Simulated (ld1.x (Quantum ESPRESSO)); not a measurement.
**Configuration tests for At (Z = 85) (TM)**

astatine (At), norm-conserving Troullier–Martins (Kleinman–Bylander form), made with ld1.x (Quantum ESPRESSO) 7.5 (LDA (PZ), fully relativistic). Core [Xe] 4f14, reference 5d10 6s2 6p4.5 (charge +0.5). Waves: 6s (bound): rc 1.85 bohr; 6p (bound): rc 1.55 bohr; 5d (bound): rc 1.90 bohr; 5f channel at 0.5 Ry: rc 1.50 bohr. Local part: the f channel. Core correction: a·sin(br)/r model core, default radius (core density twice the valence density).

Open shells are filled in proportion to 2j + 1 (rel_dist='average').

Energies are relative to the spin-unpolarised reference configuration 5d10 6s2 6p4.5; without spin polarisation the order of configurations can differ from experiment. The f channel is local and has no spin–orbit splitting in the pseudo-atom.

```
valence configuration  charge  ΔE all-electron (eV)  error AE − PS (meV)
         5d10 6s2 6p4      +1                 6.439                 -1.9
         5d10 6s2 6p3      +2                25.640                  -17
          5d9 6s2 6p5      +1                41.767                 -298
         5d10 6s1 6p5      +1                19.707                  -16
         5d10 6s1 6p6       0                 8.135                  -13
```

(1) What are ΔE and the potential's error for 5d10 6s2 6p2?

(2) What are ΔE and the potential's error for 5d10 6s2 6p5?

Levels in the configuration 5d10 6s2 6p4:

| level | all-electron (eV) | pseudo (eV) |
| --- | --- | --- |
| 5d j=3/2 | -50.836 | -50.875 |
| 5d j=5/2 | -46.888 | -46.925 |
| 6s j=1/2 | -28.041 | -28.049 |
| 6p j=1/2 | -17.198 | -17.205 |
| 6p j=3/2 | -13.779 | -13.787 |

Note: ghost states, extra bound levels that the all-electron valence spectrum of the same l lacks: s at -190.3 eV, p3/2 at -49.7 eV, p1/2 at -45.0 eV. A true bound ghost makes a file unfit for plane-wave use.

Results:

(1) ΔE = 53.866 eV all-electron; the error (AE − PS) is -45 meV.

(2) ΔE = -4.476 eV all-electron; the error (AE − PS) is -1.7 meV.

Run time: the run behind this took 2.5 s of wall time on one thread (processor not recorded).
